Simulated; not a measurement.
Species: Fm+. Configuration: [Rn] 5f12 7s1. All-electron calculation, scalar-relativistic Kohn-Sham, PBE, spin-polarised, spherical densities, finite nucleus; open shells are filled with parallel spins first (spin-orbit coupling, left out, can overturn this in heavy ions); Fermi nuclear charge, rms radius 5.89 fm (estimated from 0.836 A^(1/3) + 0.57 fm). Program: a radial shooting solver on a logarithmic mesh with Libxc functionals.

Unscreened Slater integrals over Kohn-Sham orbitals (hartree). They are taken over the spin-up orbitals.

integral,value
"F0(7s,7s)",0.25960
"F0(7s,5f)",0.32914
"G3(7s,5f)",0.017868
"F0(7s,6p)",0.31849
"G1(7s,6p)",0.034070
"F0(7s,6s)",0.32630
"G0(7s,6s)",0.011884
"F0(5f,5f)",0.82536
"F2(5f,5f)",0.40332
"F4(5f,5f)",0.26179
"F6(5f,5f)",0.19174
"F0(5f,6p)",0.63962
"F2(5f,6p)",0.27442
"G2(5f,6p)",0.17787
"G4(5f,6p)",0.13039
"F0(5f,6s)",0.75554
"G3(5f,6s)",0.23134
"F0(6p,6p)",0.56190
"F2(6p,6p)",0.30536
"F0(6p,6s)",0.62264
"G1(6p,6s)",0.37473
"F0(6s,6s)",0.71821

Derived for the open shells (J is the average intra-shell exchange parameter used in DFT+U). 5f: F4/F2 = 0.649, F6/F2 = 0.475, J = (286 F2 + 195 F4 + 250 F6)/6435 = 0.03331 hartree.

The run behind this took 0.38 s of wall time on one thread (processor not recorded).
